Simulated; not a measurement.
The same path of CH₂BrNO (6 atoms, charge 0, multiplicity 1) was run 3 times with different band settings. The coordinate that changes most is the dihedral Br4–C2–O3–H6.

Level of theory: RKS PBE0/def2-SVP.

Relaxed end points:

```xyz
6
Properties=species:S:1:pos:R:3
N 0.069 0.791 -0.890
C -0.295 -0.168 -0.171
O 0.203 -0.644 0.976
Br -1.794 -1.209 -0.671
H 0.888 1.278 -0.518
H 0.971 -0.112 1.228
```

```xyz
6
Properties=species:S:1:pos:R:3
N 0.044 0.890 -1.036
C -0.127 0.002 -0.178
O 0.599 -0.214 0.921
Br -1.571 -1.248 -0.366
H 0.849 1.475 -0.798
H 0.247 -0.969 1.410
```

Common settings: spring 5.0 eV/Å²; start path through a guess of the saddle point; force threshold 0.05 eV/Å; end points relaxed.

| run | movable images | climbing image | optimiser | iteration limit | largest step |
| --- | --- | --- | --- | --- | --- |
| 1 | 5 | yes | quadratic models (default) | 60 | default |
| 2 | 8 | no | quadratic models (default) | 57 | default |
| 3 | 5 | yes | fire | 60 | 0.5 Å |

(1) What does each run give, and how far can it be trusted?

## Answers

(1) Run 1: converged after 8 iterations, highest image 0.192 eV above the first end. A vibrational analysis at the climbing image gives one clearly imaginary mode, 446i cm⁻¹: a first-order saddle point.
Run 2: converged after 7 iterations, highest image 0.191 eV above the first end. No image climbed, so the highest image needn't sit at the top of the path.
Run 3: converged after 41 iterations, highest image 0.191 eV above the first end. Another band between the same ends (5 images) ends at a top of the same energy, where a vibrational analysis finds 1 clearly imaginary mode.

Wall time of the runs: PBE0/def2-SVP relaxation (2 runs, 6 atoms), 20 s each; PBE0/def2-SVP vibrational analysis, 57 s; PBE0/def2-SVP path search (3 runs, 6 atoms), 99 s to 6.9 min each. They ran on one thread of Intel Xeon Platinum 8488C (Sapphire Rapids). Launch command: `dft run input.yaml --threads 1 --pin off --max-ram 2048MiB --backend cpu --events-out ev --progress --plain --runs-dir out`. Each time covers all that its run computed. The hosts were shared, so the times are rough. The program was a development build.
